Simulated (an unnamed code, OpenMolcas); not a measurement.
## C3H2F4 (2,3,3,3-tetrafluoropropene): the HOMO–LUMO gap, rung by rung

C3H2F4 has 9 atoms, charge 0, and is taken as a singlet. As SMILES, `C=C(F)C(F)(F)F`. The shape is that of a PBE0-D4/def2-TZVP optimisation.

Quantity: the HOMO–LUMO gap, in eV. The values are calculated.

| level | kind | program | value (eV) | CPU time |
| --- | --- | --- | --- | --- |
| HF/def2-SVP | Hartree–Fock | unnamed code | 15.00 | 4.2 s |
| M06-L/def2-SVP | meta-GGA | OpenMolcas | 6.06 | – |
| r2SCAN/def2-SVP | meta-GGA | unnamed code | 6.05 | 15 s |
| B3LYP/def2-SVP | global hybrid | OpenMolcas | 7.45 | – |
| BHLYP/def2-SVP | global hybrid | OpenMolcas | 10.29 | – |
| M06-2X/def2-SVP | hybrid meta-GGA | OpenMolcas | 10.27 | – |
| wB97M-V/def2-SVP | range-separated hybrid | unnamed code | 12.52 | 92 s |
| B2PLYP/def2-SVP | double hybrid | unnamed code | 10.58 | 16 s |

The values span 6.05 to 15.00 eV. Orbital gaps aren't excitation energies, and those of double hybrids come from the SCF part alone; they tend to grow with the share of exact exchange. CPU times are rough (shared hosts, several kinds of processor).

Hardware for the timed runs behind this: one thread of AMD EPYC 7R43 (Zen 3) or Arm Neoverse V2. The machines were shared with other jobs. The unnamed code was a development build.
